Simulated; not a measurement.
Reaction (redistribution): `[PH2][GaH2]` + `C[SiH2][SiH2]O` → `O[SiH2][SiH2]P` + `[CH3][GaH2]`

Program: an electronic-structure code. Geometries: PBE0-D4/def2-TZVP. ΔE: electronic, gas phase. CCSD(T)/CBS adds triple-zeta CCSD(T) − MP2 to the extrapolated MP2 energy (def2 sets, frozen cores). Functionals use def2-TZVPP. B3LYP here is the variant with VWN-RPA as its local correlation; programs differ in this. For Ga outer-core shells are correlated without core-valence functions, which leaves a few kJ/mol of doubt a bond. Scalar relativity is left out up to krypton. One conformer a species, not always the lowest.

`[PH2][GaH2]`:

Cartesian coordinates in Å:
```
P 0.713 1.190 -0.157
Ga -0.114 -0.886 0.425
H -0.527 1.868 -0.025
H 0.606 0.989 -1.557
H 0.399 -2.154 -0.342
H -1.077 -1.007 1.656
```

`C[SiH2][SiH2]O`:

```xyz
12

C     0.045   -1.765    0.717
Si    0.476   -0.581   -0.674
Si   -0.609    1.487   -0.437
O    -0.177    2.258    0.966
H    -1.025   -1.985    0.718
H     0.299   -1.330    1.686
H     0.587   -2.707    0.612
H     0.108   -1.170   -1.994
H     1.951   -0.341   -0.695
H    -0.324    2.342   -1.628
H    -2.080    1.305   -0.338
H     0.748    2.488    1.069
```

`O[SiH2][SiH2]P`:

```xyz
11

O     1.846    0.785   -0.078
Si    0.974   -0.397   -0.841
Si   -1.266    0.084   -0.385
P    -1.651    0.342    1.827
H     2.800    0.759   -0.161
H     1.270   -0.419   -2.304
H     1.319   -1.749   -0.309
H    -1.692    1.336   -1.069
H    -2.129   -1.027   -0.876
H    -0.977   -0.859    2.176
H    -0.493    1.143    2.019
```

`[CH3][GaH2]`:

Z-matrix (Å, degrees):
```
C
Ga 1 1.966
H 1 1.092 2 111.3
H 1 1.096 2 108.8 3 117.6
H 1 1.090 2 112.4 3 -123.0
H 2 1.574 1 121.1 3 142.3
H 2 1.575 1 120.1 3 -38.7
```

(1) Is it downhill or uphill in electronic energy at CCSD(T)/CBS, and by how much? (Best estimate.)

(2) What do these levels give: PBE-D4, B3LYP-D4, ωB97X-V, ωB97M-V, B2PLYP, r2SCAN, B3LYP, MP2/def2-TZVPP, HF/def2-QZVPP, MP2/def2-QZVPP, SCS-MP2/def2-QZVPP, CCSD/CBS(def2)? (Estimate.)

Largest T1 diagnostic among the species: 0.014.

Results:

(1) The program gave: Uphill: ΔE = +0.30 eV.

(2) Computed: PBE-D4 0.32, B3LYP-D4 0.34, ωB97X-V 0.32, ωB97M-V 0.33, B2PLYP 0.34, r2SCAN 0.35, B3LYP 0.36, MP2/def2-TZVPP 0.31, HF/def2-QZVPP 0.38, MP2/def2-QZVPP 0.30, SCS-MP2/def2-QZVPP 0.31, CCSD/CBS(def2) 0.31 eV.

In def2-TZVPP, CCSD(T) changes the Hartree–Fock value by −0.06 eV (the triples alone add −0.01 eV) and MP2 changes it by −0.07 eV.

Wall times of runs on species here (6 to 12 atoms): PBE-D4/def2-TZVPP single point (4 runs), 0.95 to 2.5 s each; B3LYP-D4/def2-TZVPP single point (4 runs), 1.8 to 4.6 s each; B97M-V/def2-TZVPP single point (3 runs), 6.5 to 11 s each; wB97M-V/def2-TZVPP single point (4 runs), 3.7 to 13 s each; PBE0-D4/def2-TZVP relaxation (4 runs), 9.5 to 30 s each; PBE0-D4/def2-TZVP vibrational analysis (3 runs), 51 s to 2.2 min each. They ran on 2 to 4 threads of various AMD EPYC and Arm Neoverse processors (where recorded). Some hosts were shared, and the program was a development build.
